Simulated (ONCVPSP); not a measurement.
# Wu-Cohen ONCV dataset for Tb (Z = 65), scalar-relativistic all-electron reference.

terbium (Tb), optimised norm-conserving Vanderbilt (ONCV), made with ONCVPSP 4.0.1 (Wu-Cohen, scalar-relativistic). Core [Kr] 4d10, reference 4f9 5s2 5p6 6s1.5 6p0.5. Waves: 5s+6s: rc 1.70 bohr, ncon 3, nbas 6, qcut 9 1/bohr, 2 projectors; 5p+6p: rc 3.05 bohr, ncon 3, nbas 8, qcut 5.2 1/bohr, 2 projectors; d scattering state at 0.3 Ha: rc 2.45 bohr, ncon 4, nbas 8, qcut 3.8 1/bohr, 2 projectors, debl 0.9 Ha; 4f: rc 0.80 bohr, ncon 3, nbas 8, qcut 19.6 1/bohr, local. Local part: the f channel. Core correction: none.

All-electron outer shells of the reference configuration (Wu-Cohen, scalar-relativistic, ld1.x):

```tsv
shell	level (eV)	outermost node (bohr)	outermost maximum (bohr)
4d	-147.57	0.26	0.55
5s	-48.26	0.64	1.18
5p	-25.59	0.69	1.35
6s	-4.13	1.60	3.49
4f	-3.78	–	0.56
6p	-1.48	1.95	4.77
```

Question: Does this generation succeed?

Answer: No. ONCVPSP 4.0.1 stopped with "sratom123: lschfb convergence ERROR n,l,iter= 4 3 4": the all-electron bound-state solver failed for one shell.

Timing: the ONCVPSP run behind this lasted 0.09 s of wall time on one thread (processor not recorded).
